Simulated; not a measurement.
Geometry optimisation of C9H12NO2Re⁻, that is ReCp(CO)2(NHMe2) with one electron more.

```yaml
crystal:
  periodic: [false, false, false]
  atoms:
    - {symbol: Re, position_ang: [0.564907, 0.411764, 0.213064]}
    - {symbol: C, position_ang: [-0.562807, -0.310704, 2.158999]}
    - {symbol: C, position_ang: [-0.854092, 1.077666, 1.957696]}
    - {symbol: C, position_ang: [0.408553, 1.787555, 1.987000]}
    - {symbol: C, position_ang: [1.453656, 0.831371, 2.241403]}
    - {symbol: C, position_ang: [0.843238, -0.476304, 2.368275]}
    - {symbol: H, position_ang: [-1.305129, -1.120713, 2.181876]}
    - {symbol: H, position_ang: [-1.847043, 1.523365, 1.829089]}
    - {symbol: H, position_ang: [0.537541, 2.873279, 1.905814]}
    - {symbol: H, position_ang: [2.515623, 1.061912, 2.386317]}
    - {symbol: H, position_ang: [1.360543, -1.414555, 2.599049]}
    - {symbol: C, position_ang: [2.251080, -0.007665, -0.554692]}
    - {symbol: O, position_ang: [3.345323, -0.244097, -0.930513]}
    - {symbol: C, position_ang: [0.330524, 1.811191, -1.051376]}
    - {symbol: O, position_ang: [0.176799, 2.745770, -1.756746]}
    - {symbol: N, position_ang: [-0.509812, -1.031662, -1.124050]}
    - {symbol: C, position_ang: [0.048386, -1.178105, -2.487219]}
    - {symbol: C, position_ang: [-1.963434, -0.761112, -1.184226]}
    - {symbol: H, position_ang: [-0.380352, -1.936179, -0.648760]}
    - {symbol: H, position_ang: [1.106938, -1.485323, -2.422294]}
    - {symbol: H, position_ang: [0.005977, -0.197448, -2.996879]}
    - {symbol: H, position_ang: [-0.526404, -1.924924, -3.080025]}
    - {symbol: H, position_ang: [-2.499445, -1.539145, -1.773838]}
    - {symbol: H, position_ang: [-2.378940, -0.722309, -0.161363]}
    - {symbol: H, position_ang: [-2.121631, 0.226352, -1.656591]}
basis:
  gaussian: {orbitals: def2-SVP}
total_charge: -1
magnetization: {spin_polarized: true, initial_magnetization: 1}
hamiltonian: {xc: pbe, dispersion: d4}
scf: {lower_state_search: "off"}
output: {orbitals: {seedname: orbitals}}
relax: {f_tol: 0.03, max_steps: 70}
```

```sh
$ dft run in.yaml --threads 4 --pin off --events-out ev --progress --plain --max-ram 9574MiB
```

Output, abridged:

```
Functional definition: PBE
mean field -17216.66528917 eV, -632.7007795022 hartree, gradient 8.4e-6 eV, S^2 0.751237; 0 other end points of the search recorded, 0 dependent functions left out
relax step   1: F+E_penalty+E_count = -17217.58877850 eV  Δ(F+E_penalty+E_count) = +0.000e0 eV  max|allowed force component| = 1.846e0 eV/Å  Δτ_max = 0.0000 Å  (29 SCF iters, accepted)
mean field -17216.98005908 eV, -632.7123470831 hartree, gradient 2.1e-6 eV, S^2 0.751977; 0 other end points of the search recorded, 0 dependent functions left out
relax step   2: F+E_penalty+E_count = -17217.88510145 eV  Δ(F+E_penalty+E_count) = -2.963e-1 eV  max|allowed force component| = 8.226e-1 eV/Å  Δτ_max = 0.1248 Å  (36 SCF iters, accepted)
mean field -17217.10338197 eV, -632.7168791156 hartree, gradient 2.0e-6 eV, S^2 0.752529; 0 other end points of the search recorded, 0 dependent functions left out
relax step   3: F+E_penalty+E_count = -17217.98503829 eV  Δ(F+E_penalty+E_count) = -9.994e-2 eV  max|allowed force component| = 5.554e-1 eV/Å  Δτ_max = 0.1716 Å  (35 SCF iters, accepted)
mean field -17217.16059929 eV, -632.7189818135 hartree, gradient 2.9e-6 eV, S^2 0.752691; 0 other end points of the search recorded, 0 dependent functions left out
relax step   4: F+E_penalty+E_count = -17218.02790591 eV  Δ(F+E_penalty+E_count) = -4.287e-2 eV  max|allowed force component| = 5.000e-1 eV/Å  Δτ_max = 0.0785 Å  (30 SCF iters, accepted)
mean field -17217.22916708 eV, -632.7215016331 hartree, gradient 3.1e-6 eV, S^2 0.753018; 0 other end points of the search recorded, 0 dependent functions left out
relax step   5: F+E_penalty+E_count = -17218.07514338 eV  Δ(F+E_penalty+E_count) = -4.724e-2 eV  max|allowed force component| = 3.979e-1 eV/Å  Δτ_max = 0.1385 Å  (32 SCF iters, accepted)
mean field -17217.24595561 eV, -632.7221186004 hartree, gradient 2.7e-6 eV, S^2 0.753096; 0 other end points of the search recorded, 0 dependent functions left out
relax step   6: F+E_penalty+E_count = -17218.13386367 eV  Δ(F+E_penalty+E_count) = -5.872e-2 eV  max|allowed force component| = 3.212e0 eV/Å  Δτ_max = 0.0471 Å  (29 SCF iters, accepted)
mean field -17216.95684289 eV, -632.7114939035 hartree, gradient 2.9e-6 eV, S^2 0.754517; 0 other end points of the search recorded, 0 dependent functions left out
relax step   7: F+E_penalty+E_count = -17217.84420981 eV  Δ(F+E_penalty+E_count) = +2.897e-1 eV  max|allowed force component| = 9.543e-1 eV/Å  Δτ_max = 0.1904 Å  (36 SCF iters, rejected (line search))
mean field -17217.16718551 eV, -632.7192238525 hartree, gradient 1.6e-6 eV, S^2 0.753772; 0 other end points of the search recorded, 0 dependent functions left out
relax step   8: F+E_penalty+E_count = -17218.06328521 eV  Δ(F+E_penalty+E_count) = +7.058e-2 eV  max|allowed force component| = 7.242e-1 eV/Å  Δτ_max = 0.0905 Å  (35 SCF iters, rejected (line search))
mean field -17217.22101645 eV, -632.7212021031 hartree, gradient 2.1e-6 eV, S^2 0.753325; 0 other end points of the search recorded, 0 dependent functions left out
relax step   9: F+E_penalty+E_count = -17218.11938129 eV  Δ(F+E_penalty+E_count) = +1.448e-2 eV  max|allowed force component| = 8.565e-1 eV/Å  Δτ_max = 0.0431 Å  (30 SCF iters, rejected (line search))
mean field -17217.23813018 eV, -632.7218310211 hartree, gradient 1.1e-6 eV, S^2 0.753182; 0 other end points of the search recorded, 0 dependent functions left out
relax step  10: F+E_penalty+E_count = -17218.13816971 eV  Δ(F+E_penalty+E_count) = -4.306e-3 eV  max|allowed force component| = 6.390e-1 eV/Å  Δτ_max = 0.0210 Å  (30 SCF iters, accepted)
mean field -17217.24128709 eV, -632.7219470353 hartree, gradient 1.6e-6 eV, S^2 0.753177; 0 other end points of the search recorded, 0 dependent functions left out
relax step  11: F+E_penalty+E_count = -17218.14801886 eV  Δ(F+E_penalty+E_count) = -9.849e-3 eV  max|allowed force component| = 3.476e-1 eV/Å  Δτ_max = 0.0743 Å  (30 SCF iters, accepted)
mean field -17217.24116259 eV, -632.7219424599 hartree, gradient 1.6e-6 eV, S^2 0.753147; 0 other end points of the search recorded, 0 dependent functions left out
relax step  12: F+E_penalty+E_count = -17218.15227082 eV  Δ(F+E_penalty+E_count) = -4.252e-3 eV  max|allowed force component| = 2.266e-1 eV/Å  Δτ_max = 0.0570 Å  (29 SCF iters, accepted)
mean field -17217.24397513 eV, -632.7220458190 hartree, gradient 3.0e-6 eV, S^2 0.753123; 0 other end points of the search recorded, 0 dependent functions left out
relax step  13: F+E_penalty+E_count = -17218.15488302 eV  Δ(F+E_penalty+E_count) = -2.612e-3 eV  max|allowed force component| = 1.425e-1 eV/Å  Δτ_max = 0.0403 Å  (25 SCF iters, accepted)
mean field -17217.24634472 eV, -632.7221328996 hartree, gradient 1.6e-6 eV, S^2 0.753102; 0 other end points of the search recorded, 0 dependent functions left out
relax step  14: F+E_penalty+E_count = -17218.15648071 eV  Δ(F+E_penalty+E_count) = -1.598e-3 eV  max|allowed force component| = 5.390e-2 eV/Å  Δτ_max = 0.0348 Å  (26 SCF iters, accepted)
mean field -17217.24966176 eV, -632.7222547987 hartree, gradient 2.2e-6 eV, S^2 0.753097; 0 other end points of the search recorded, 0 dependent functions left out
relax step  15: F+E_penalty+E_count = -17218.15711567 eV  Δ(F+E_penalty+E_count) = -6.350e-4 eV  max|allowed force component| = 1.152e-1 eV/Å  Δτ_max = 0.0237 Å  (25 SCF iters, accepted)
mean field -17217.25134675 eV, -632.7223167211 hartree, gradient 1.7e-6 eV, S^2 0.753070; 0 other end points of the search recorded, 0 dependent functions left out
relax step  16: F+E_penalty+E_count = -17218.15755917 eV  Δ(F+E_penalty+E_count) = -4.435e-4 eV  max|allowed force component| = 9.024e-2 eV/Å  Δτ_max = 0.0302 Å  (26 SCF iters, accepted)
mean field -17217.25281905 eV, -632.7223708269 hartree, gradient 2.3e-6 eV, S^2 0.753079; 0 other end points of the search recorded, 0 dependent functions left out
relax step  17: F+E_penalty+E_count = -17218.15784391 eV  Δ(F+E_penalty+E_count) = -2.847e-4 eV  max|allowed force component| = 7.570e-2 eV/Å  Δτ_max = 0.0270 Å  (26 SCF iters, accepted)
mean field -17217.25247120 eV, -632.7223580439 hartree, gradient 2.4e-6 eV, S^2 0.753068; 0 other end points of the search recorded, 0 dependent functions left out
relax step  18: F+E_penalty+E_count = -17218.15814271 eV  Δ(F+E_penalty+E_count) = -2.988e-4 eV  max|allowed force component| = 1.532e-2 eV/Å  Δτ_max = 0.0100 Å  (26 SCF iters, accepted)
Total energy: -17218.15819929 eV, -632.7556429371 hartree
Atom 0 at     0.823262     0.615617     0.392162 Å, force    -0.006843    -0.011369    -0.014763 eV/Å
Atom 1 at    -0.461888    -0.226589     2.238359 Å, force     0.003610     0.002864     0.010694 eV/Å
Atom 2 at    -0.764551     1.169971     2.071010 Å, force     0.005667    -0.005776     0.003621 eV/Å
Atom 3 at     0.454152     1.920618     2.268831 Å, force     0.002036    -0.007879     0.000129 eV/Å
Atom 4 at     1.507143     0.985662     2.573188 Å, force    -0.005770     0.002359    -0.004979 eV/Å
Atom 5 at     0.934366    -0.341015     2.566530 Å, force    -0.010481     0.008899    -0.000057 eV/Å
Atom 6 at    -1.179884    -1.054463     2.175808 Å, force     0.001851     0.001385    -0.001924 eV/Å
Atom 7 at    -1.748006     1.592039     1.830309 Å, force     0.000953    -0.001645     0.001541 eV/Å
Atom 8 at     0.549140     3.012817     2.247173 Å, force     0.000962    -0.001845    -0.000297 eV/Å
Atom 9 at     2.541512     1.240777     2.832244 Å, force    -0.001939     0.001106     0.000990 eV/Å
Atom 10 at     1.475047    -1.274874     2.763624 Å, force    -0.001799     0.001297     0.000266 eV/Å
Atom 11 at     2.346512    -0.028442    -0.524893 Å, force     0.001199     0.007091     0.006539 eV/Å
Atom 12 at     3.334017    -0.433200    -1.070893 Å, force     0.002774    -0.004620    -0.004356 eV/Å
Atom 13 at     0.492423     1.785049    -1.056046 Å, force     0.015323     0.006151     0.012907 eV/Å
Atom 14 at     0.264773     2.555918    -1.944993 Å, force    -0.006504     0.001213    -0.009991 eV/Å
Atom 15 at    -0.718356    -1.255406    -1.387196 Å, force     0.000813    -0.014079    -0.001803 eV/Å
Atom 16 at    -0.072418    -1.200374    -2.674453 Å, force    -0.002036     0.002118    -0.004476 eV/Å
Atom 17 at    -2.123730    -0.957540    -1.360735 Å, force    -0.003886     0.004943     0.003082 eV/Å
Atom 18 at    -0.462590    -2.081525    -0.841597 Å, force     0.001732     0.010411    -0.001922 eV/Å
Atom 19 at     1.010136    -1.403257    -2.551927 Å, force    -0.002653    -0.000181    -0.000033 eV/Å
Atom 20 at    -0.154850    -0.168634    -3.079492 Å, force     0.000663    -0.002598     0.001024 eV/Å
Atom 21 at    -0.497299    -1.907755    -3.441926 Å, force     0.000539     0.004302     0.004990 eV/Å
Atom 22 at    -2.771153    -1.630534    -1.993902 Å, force     0.002945     0.001437     0.001270 eV/Å
Atom 23 at    -2.495617    -0.999834    -0.315778 Å, force     0.001051    -0.002052    -0.003062 eV/Å
Atom 24 at    -2.282142     0.084954    -1.715398 Å, force    -0.000206    -0.003533     0.000610 eV/Å
Dipole moment:    -0.728683    -0.566898     0.452202 e Å
Checks for a lower state left out: stability, starts, cluster_reference, orbital_swaps, neighbouring_geometries, increment
```

It took 2.3 min on 4 threads of AMD EPYC 7R43 on a shared host.

In the def2 sets Re takes a core potential; there is no spin–orbit coupling. The highest occupied level of the relaxed charge -1 doublet lies above zero (up to 1.56 eV). By energy differences it is unbound by 0.41 eV (each at its own geometry, against the charge 0 singlet, at PBE0-D4/def2-TZVP) and held by the finite basis. In the doublet geometry the species has come apart into loosely held pieces.
